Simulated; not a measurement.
Initial-state core-level shifts of the hassium ion Hs+ when its valence configuration changes from [Rn] 5f14 6d5 7s2. Method: scalar-relativistic Kohn-Sham, r2SCAN, spin-polarised, spherical densities, finite nucleus; open shells are filled with parallel spins first (spin-orbit coupling, left out, can overturn this in heavy ions); meta-GGA in the generalised Kohn-Sham scheme; Fermi nuclear charge, rms radius 5.97 fm (estimated from 0.836 A^(1/3) + 0.57 fm); computed with a radial shooting solver on a logarithmic mesh with Libxc functionals. Shifts are changes of the shell-averaged eigenvalues in eV (positive: less bound); the change of the density at the nucleus, which sets a Mossbauer isomer shift, is in e/bohr^3, on a base of 2.82e+07.

valence	4p	4f	5p	6p	density at nucleus
5f14 6d6 7s1	+1.858	+1.855	+1.852	+1.585	-1104
5f12 6d7 7s2	-17.629	-17.774	-15.750	-6.059	+1294
5f13 6d7 7s1	-6.746	-6.819	-5.884	-1.384	-577
5f10 6d7 7s2 7p2	-44.624	-44.933	-40.243	-19.558	+3117
5f14 6d4.5 7s2 7p0.5	-2.138	-2.137	-2.129	-1.976	+125
5f9 6d8 7s2 7p2	-54.105	-54.504	-48.311	-22.467	+3794
5f14 6d5 7p2	-3.853	-3.856	-3.864	-3.801	-2296
5f13.5 6d5 7s2 7p0.5	-6.377	-6.411	-5.949	-3.383	+422
5f12 6d5 7s2 7p2	-25.992	-26.133	-24.047	-13.439	+1758

Timing: 10 timed runs behind this took 0.34 to 0.37 s of wall time each (median 0.36 s), on one thread (processor not recorded).
